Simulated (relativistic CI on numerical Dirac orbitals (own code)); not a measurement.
Electric-dipole transitions in Cn93+

Computed by Dirac-Coulomb-Breit CI, KLI orbitals optimised for each configuration, model QED (radiative potential, 1s self-energy scaled to tabulated hydrogen-like ionisation energies up to Z = 110 and extrapolated), unscaled Slater integrals (own radial code, finite nucleus).

Configuration list (outside the closed core [Ne]): 3s2 3p6 3d, 3s2 3p5 3d2, 3s 3p6 3d2, 3s2 3p6 4s, 3s2 3p6 4p, 3s2 3p6 4d, 3s2 3p5 3d 4s, 3s2 3p6 4f, 3s2 3p5 3d 4p, 3p6 3d3, 3p5 3d4, 3p5 3d3 4s. Double excitations out of closed p, d and f shells are left out; levels of such configurations are missing from the list, as are those of other unlisted configurations, and high levels can miss mixing partners. These lack a partner that the ground configuration has and come out too high: 3s2 3p5 3d 4p.

| λ vac (Å) | Lower | Upper | A (s⁻¹) | gf | Branching (%) |
| --- | --- | --- | --- | --- | --- |
| 1.7487 | 3s2 3p6 3d 2D_3/2 [1] | 3s2 3p6 4f 2F°_5/2 [111] | 1.30e+15 | 3.58e+00 | 93.8 |
| 1.8645 | 3s2 3p6 3d 2D_5/2 [7] | 3s2 3p6 4f 2F°_7/2 [112] | 1.30e+15 | 5.44e+00 | 100.0 |
| 2.1859 | 3s2 3p6 3d 2D_5/2 [7] | 3s2 3p5 3d 4s 2D°_5/2 [85] | 2.23e+14 | 9.57e-01 | 99.6 |
| 2.1904 | 3s2 3p6 3d 2D_3/2 [1] | 3s2 3p5 3d 4s 2D°_3/2 [72] | 2.79e+14 | 8.02e-01 | 99.7 |
| 2.1916 | 3s2 3p6 3d 2D_3/2 [1] | 3s2 3p5 3d 4s 2F°_5/2 [71] | 1.63e+14 | 7.03e-01 | 99.5 |
| 2.1946 | 3s2 3p6 3d 2D_3/2 [1] | 3s2 3p5 3d 4s 2F°_5/2 [69] | 1.33e+14 | 5.76e-01 | 99.5 |
| 2.1966 | 3s2 3p6 3d 2D_5/2 [7] | 3s2 3p5 3d 4s 2F°_7/2 [81] | 2.26e+14 | 1.31e+00 | 99.6 |
| 3.6058 | 3s2 3p6 3d 2D_3/2 [1] | 3s2 3p5 3d2 2D°_3/2 [34] | 2.63e+14 | 2.05e+00 | 99.9 |
| 3.6109 | 3s2 3p6 3d 2D_5/2 [7] | 3s2 3p5 3d2 2P°_3/2 [45] | 1.74e+14 | 1.36e+00 | 99.8 |
| 3.6120 | 3s2 3p6 3d 2D_3/2 [1] | 3s2 3p5 3d2 2P°_1/2 [33] | 1.32e+14 | 5.17e-01 | 99.8 |
| 3.6230 | 3s2 3p6 3d 2D_5/2 [7] | 3s2 3p5 3d2 2F°_7/2 [44] | 1.63e+14 | 2.57e+00 | 99.9 |
| 3.6305 | 3s2 3p6 3d 2D_5/2 [7] | 3s2 3p5 3d2 2D°_5/2 [43] | 1.69e+14 | 2.01e+00 | 99.8 |
| 3.6970 | 3s2 3p5 3d2 2G°_7/2 [14] | 3s 3p6 3d2 2F_5/2 [50] | 9.81e+13 | 1.21e+00 | 33.4 |
| 3.6974 | 3s2 3p6 3d 2D_3/2 [1] | 3s2 3p5 3d2 4G°_5/2 [32] | 4.08e+13 | 5.02e-01 | 99.4 |
| 3.7008 | 3s2 3p5 3d2 2H°_11/2 [11] | 3s 3p6 3d2 2G_9/2 [49] | 1.78e+14 | 3.66e+00 | 60.6 |
| 3.7069 | 3s2 3p5 3d2 4F°_5/2 [4] | 3s 3p6 3d2 4F_5/2 [36] | 7.82e+13 | 9.66e-01 | 26.5 |
| 3.7073 | 3s2 3p5 3d2 2G°_7/2 [5] | 3s 3p6 3d2 4F_5/2 [36] | 1.97e+14 | 2.43e+00 | 66.6 |
| 3.7097 | 3s2 3p5 3d2 4G°_11/2 [23] | 3s 3p6 3d2 4F_9/2 [59] | 1.77e+14 | 3.65e+00 | 60.5 |
| 3.7104 | 3s2 3p5 3d2 2F°_7/2 [26] | 3s 3p6 3d2 2D_5/2 [60] | 1.71e+14 | 2.12e+00 | 58.5 |
| 3.7123 | 3s2 3p5 3d2 4G°_9/2 [9] | 3s 3p6 3d2 4F_7/2 [46] | 1.75e+14 | 2.89e+00 | 59.6 |
| 3.7138 | 3s2 3p5 3d2 4D°_3/2 [2] | 3s 3p6 3d2 4F_3/2 [35] | 1.10e+14 | 9.14e-01 | 37.8 |
| 3.7152 | 3s2 3p5 3d2 4F°_7/2 [10] | 3s 3p6 3d2 4F_5/2 [47] | 1.17e+14 | 1.46e+00 | 40.2 |
| 3.7166 | 3s2 3p5 3d2 2P°_3/2 [6] | 3s 3p6 3d2 4P_1/2 [37] | 2.76e+14 | 1.14e+00 | 93.7 |
| 3.7246 | 3s2 3p5 3d2 4D°_1/2 [3] | 3s 3p6 3d2 4F_3/2 [35] | 7.22e+13 | 6.01e-01 | 24.7 |
| 3.7265 | 3s2 3p5 3d2 4F°_5/2 [4] | 3s 3p6 3d2 4F_3/2 [35] | 1.02e+14 | 8.52e-01 | 35.0 |
| 3.7360 | 3s2 3p5 3d2 2G°_9/2 [18] | 3s 3p6 3d2 2G_9/2 [49] | 8.36e+13 | 1.75e+00 | 28.4 |
| 9.5876 | 3s2 3p5 3d 4s 4F°_9/2 [80] | 3s2 3p5 3d 4p 4G_11/2 [113] | 3.08e+13 | 5.09e+00 | 53.2 |
| 11.772 | 3s2 3p6 3d 2D_5/2 [7] | 3s2 3p5 3d2 2D°_5/2 [30] | 1.15e+13 | 1.43e+00 | 99.7 |
| 11.809 | 3s2 3p6 3d 2D_3/2 [1] | 3s2 3p5 3d2 2F°_5/2 [21] | 9.60e+12 | 1.20e+00 | 99.7 |
| 11.892 | 3s2 3p6 3d 2D_3/2 [1] | 3s2 3p5 3d2 2D°_3/2 [20] | 8.86e+12 | 7.52e-01 | 99.9 |

Terms are leading LS components. Brackets give the number of a level in order of energy, since labels repeat. The list gives strong lines, with weight on those to low levels, without lines whose two gauges differ by over a factor of 2.5, among the lowest 200 of 570 levels, so that lines to higher ones, which can be the strongest, are missing. Levels whose partners in the same complex of configurations lie outside the list can be far off, and so can their lines. Rates are taken at the computed energies, electric ones in the length gauge.

At this charge energies of transitions that change n are usually good to better than 1 %, and those within a shell (Δn = 0) to a few per cent.

From the table, what is the radiative lifetime of 3s 3p6 3d2 4F_3/2?

The listed rates from this level add up to about 2.85e+14 s⁻¹, 97 % of its decay; with all channels τ = 3.42e-15 s.

LS names give the leading component of a level, which can be under half, so a name can repeat, a term be missing and a line seem to break the LS rules.

Run time: the calculation behind this needed 0.4 s of wall time on one thread of Intel Xeon 6975P-C (Granite Rapids). The host was shared with other jobs, which can slow a run.
